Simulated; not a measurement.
B2F3 (SMILES F[B]B(F)F), doublet, at a GFN2-xTB geometry.

Input for the program:
Input:
```yaml
crystal:
  periodic: [false, false, false]
  atoms:
    - {symbol: F, position_ang: [2.28800819, -0.25131237, -0.03783998]}
    - {symbol: B, position_ang: [1.01482057, -0.12552342, 0.08614484]}
    - {symbol: B, position_ang: [-0.53657336, 0.05826643, 0.01378160]}
    - {symbol: F, position_ang: [-1.15328058, 1.24668203, 0.14170634]}
    - {symbol: F, position_ang: [-1.40042050, -0.95800468, -0.15938105]}
basis:
  gaussian:
    orbitals: 6-311G__.json
hamiltonian:
  xc: cam_b3lyp
magnetization: {spin_polarized: true, initial_magnetization: 1}
```
The basis file holds 6-311G** in the JSON format of the Basis Set Exchange.

### Question
Give the total energy at the level CAM-B3LYP/6-311G**.

### Answer
-349.3088 Eh

### Question
Give the <S^2> at the level CAM-B3LYP/6-311G**.

### Answer
0.752

### Question
Predict the number of basis functions from CAM-B3LYP/6-311G**.

### Answer
90
